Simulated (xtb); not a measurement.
xtb input (GFN2-xTB):

```bash
xtb mol.xyz --gfn 2 --ohess tight --chrg 0 --uhf 1
```
mol.xyz:
```
13

C     -1.40978669     0.26119261     0.34317012
C     -0.44011934    -0.97058420     0.22675772
C      0.68870378    -0.02019494     0.44538377
C     -0.17815396     1.09760337    -0.12165152
N      1.78075183    -0.33724744    -0.52646945
H     -1.71841747     0.48506614     1.35621336
H     -2.24426132     0.28803436    -0.32599055
H     -0.50506196    -1.44313584    -0.74848610
H     -0.62315842    -1.78377099     1.00556992
H     -0.07938897     2.08692234     0.33546993
H     -0.15418722     1.23134517    -1.18039910
H      2.25947460    -1.25255601    -0.28438568
H      2.48468450     0.34217762    -0.57993495
```

Output:

```
           -------------------------------------------------
          |                Calculation Setup                |
           -------------------------------------------------

           -------------------------------------------------
          |                 G F N 2 - x T B                 |
           -------------------------------------------------

        Reference                      10.1021/acs.jctc.8b01176
      * Hamiltonian:
        H0-scaling (s, p, d)           1.850000    2.230000    2.230000
        zeta-weighting                 0.500000
      * Dispersion:
        s8                             2.700000
        a1                             0.520000
        a2                             5.000000
        s9                             5.000000
      * Repulsion:
        kExp                           1.500000    1.000000
        rExp                           1.000000
      * Coulomb:
        alpha                          2.000000
        third order                    shell-resolved
        anisotropic                    true
        a3                             3.000000
        a5                             4.000000
        cn-shift                       1.200000
        cn-exp                         4.000000
        max-rad                        5.000000

          ...................................................
          :                      SETUP                      :
          :.................................................:
          :  # basis functions                  28          :
          :  # atomic orbitals                  28          :
          :  # shells                           18          :
          :  # electrons                        29          :
          :  max. iterations                   250          :
          :  Hamiltonian                  GFN2-xTB          :
          :  restarted?                      false          :
          :  GBSA solvation                  false          :
          :  PC potential                    false          :
          :  electronic temp.          300.0000000     K    :
          :  accuracy                    1.0000000          :
          :  -> integral cutoff          0.2500000E+02      :
          :  -> integral neglect         0.1000000E-07      :
          :  -> SCF convergence          0.1000000E-05 Eh   :
          :  -> wf. convergence          0.1000000E-03 e    :
          :  Broyden damping             0.4000000          :
          :  net charge                          0          :
          :  unpaired electrons                  1          :
          ...................................................

 iter      E             dE          RMSdq      gap      omega  full diag
   1    -15.5858425 -0.155858E+02  0.315E+00    8.38       0.0  T
   2    -15.6239976 -0.381551E-01  0.203E+00    8.08       1.0  T
   3    -15.6398377 -0.158401E-01  0.110E+00    8.50       1.0  T
   4    -15.6405510 -0.713329E-03  0.326E-01    8.42       1.0  T
   5    -15.6407195 -0.168558E-03  0.739E-02    8.43       1.0  T
   6    -15.6407337 -0.141466E-04  0.384E-02    8.43       1.0  T
[...]
     5   7 N       13   1 H                                       1.0111413 (min)

 * 4 distinct bonds (by element types)

   Z      Z             #   av. dist./Å        max./Å        min./Å
   1 H    6 C           6     1.0917071     1.0945812     1.0872990
   6 C    6 C           4     1.5216685     1.5410461     1.5022991
   1 H    7 N           2     1.0111437     1.0111461     1.0111413
   6 C    7 N           1     1.4009304     1.4009304     1.4009304

           -------------------------------------------------
          |               Frequency Printout                |
           -------------------------------------------------
 projected vibrational frequencies (cm⁻¹)
eigval :       -0.00    -0.00     0.00     0.00     0.00     0.00
eigval :       96.21   251.54   272.65   344.70   658.67   755.19
eigval :      778.09   808.98   916.00   983.01  1005.96  1022.41
eigval :     1029.27  1062.69  1158.73  1171.41  1221.95  1225.83
eigval :     1226.15  1274.54  1400.33  1460.90  1461.13  1483.16
eigval :     1500.51  2895.06  2897.33  2940.66  2941.09  3009.06
eigval :     3018.34  3399.03  3451.60
 reduced masses (amu)
   1:  9.94   2: 10.87   3: 11.37   4:  8.90   5: 10.27   6: 10.30   7:  7.15   8:  1.57
Molecule has the following symmetry elements: (sigma)
It seems to be the Cs point group
   9:  8.12  10:  8.61  11: 10.73  12:  3.48  13:  2.41  14:  2.96  15:  9.47  16:  3.98
  17:  2.81  18:  6.87  19:  7.88  20:  7.96  21:  4.32  22:  2.10  23:  4.66  24:  5.66
  25:  6.08  26:  7.94  27:  9.67  28:  1.89  29:  1.90  30:  2.16  31:  4.27  32:  1.95
  33:  1.93  34:  1.51  35:  1.51  36:  1.97  37:  1.56  38:  1.45  39:  2.14
 IR intensities (km·mol⁻¹)
   1:  0.02   2:  0.03   3:  0.04   4:  0.25   5:  0.21   6:  0.28   7:  1.82   8: 33.84
   9: 22.94  10:  0.76  11:  3.38  12:158.13  13: 51.85  14:  0.09  15:  2.83  16:  0.67
  17:  2.77  18:  4.49  19:  0.06  20:  1.25  21:  2.52  22:  1.40  23:  0.31  24:  3.01
  25:  9.69  26: 10.41  27: 72.96  28:  0.07  29:  0.15  30:  3.13  31: 68.89  32: 85.10
  33: 13.22  34:111.85  35: 18.22  36: 63.78  37: 50.87  38:  3.22  39:  1.14
 Raman intensities (Ä⁴*amu⁻¹)
   1:  0.00   2:  0.00   3:  0.00   4:  0.00   5:  0.00   6:  0.00   7:  0.00   8:  0.00
   9:  0.00  10:  0.00  11:  0.00  12:  0.00  13:  0.00  14:  0.00  15:  0.00  16:  0.00
  17:  0.00  18:  0.00  19:  0.00  20:  0.00  21:  0.00  22:  0.00  23:  0.00  24:  0.00
  25:  0.00  26:  0.00  27:  0.00  28:  0.00  29:  0.00  30:  0.00  31:  0.00  32:  0.00
  33:  0.00  34:  0.00  35:  0.00  36:  0.00  37:  0.00  38:  0.00  39:  0.00
 output can be read by thermo (or use thermo option).
 writing <g98.out> molden fake output.
 recommended (thermochemical) frequency scaling factor: 1.0
           -------------------------------------------------
          |             Thermodynamic Functions             |
           -------------------------------------------------

cs  symmetry found (for desy threshold:  0.10E+00) used in thermo

          ...................................................
          :                      SETUP                      :
          :.................................................:
          :  # frequencies                          33      :
          :  # imaginary freq.                       0      :
          :  linear?                             false      :
          :  only rotor calc.                    false      :
          :  symmetry                               cs      :
          :  rotational number                       1      :
          :  scaling factor                  1.0000000      :
          :  rotor cutoff                   50.0000000 cm⁻¹ :
          :  imag. cutoff                  -20.0000000 cm⁻¹ :
          :.................................................:

    mode    ω/cm⁻¹     T·S(HO)/kcal·mol⁻¹    T·S(FR)/kcal·mol⁻¹   T·S(vib)
   ------------------------------------------------------------------------
       1     96.21    -1.05235 ( 93.20%)    -0.86214 (  6.80%)    -1.03942
       2    251.54    -0.51274 ( 99.84%)    -0.57775 (  0.16%)    -0.51284
       3    272.65    -0.47088 ( 99.89%)    -0.55389 (  0.11%)    -0.47097
   ------------------------------------------------------------------------

   temp. (K)  partition function   enthalpy   heat capacity  entropy
                                   cal/mol     cal/K/mol   cal/K/mol   J/K/mol
 298.15  VIB   7.76                 1744.437     13.795      9.881
         ROT  0.691E+05              888.752      2.981     25.126
         INT  0.536E+06             2633.189     16.775     35.006
         TR   0.568E+27             1481.254      4.968     38.642
         TOT                        4114.4432    21.7436    73.6484   308.1451

       T/K    H(0)-H(T)+PV         H(T)/Eh          T*S/Eh         G(T)/Eh
   ------------------------------------------------------------------------
    298.15    0.655678E-02    0.118465E+00    0.349927E-01    0.834726E-01
   ------------------------------------------------------------------------

         :::::::::::::::::::::::::::::::::::::::::::::::::::::
         ::                  THERMODYNAMIC                  ::
         :::::::::::::::::::::::::::::::::::::::::::::::::::::
         :: total free energy         -15.385651562443 Eh   ::
         ::.................................................::
         :: total energy              -15.469124153932 Eh   ::
Note: The following floating-point exceptions are signalling: IEEE_UNDERFLOW_FLAG IEEE_DENORMAL
normal termination of xtb
         :: zero point energy           0.111908558462 Eh   ::
         :: G(RRHO) w/o ZPVE           -0.028435966973 Eh   ::
         :: G(RRHO) contrib.            0.083472591489 Eh   ::
         :::::::::::::::::::::::::::::::::::::::::::::::::::::

optimized geometry written to: xtbopt.xyz

           -------------------------------------------------
          | TOTAL ENERGY              -15.469124153932 Eh   |
          | TOTAL ENTHALPY            -15.350658812937 Eh   |
          | TOTAL FREE ENERGY         -15.385651562443 Eh   |
          | GRADIENT NORM               0.000190531007 Eh/α |
          | HOMO-LUMO GAP               7.988643005070 eV   |
           -------------------------------------------------

------------------------------------------------------------------------
------------------------------------------------------------------------
 total:
 SCF:
 ANC optimizer:
 analytical hessian:
```
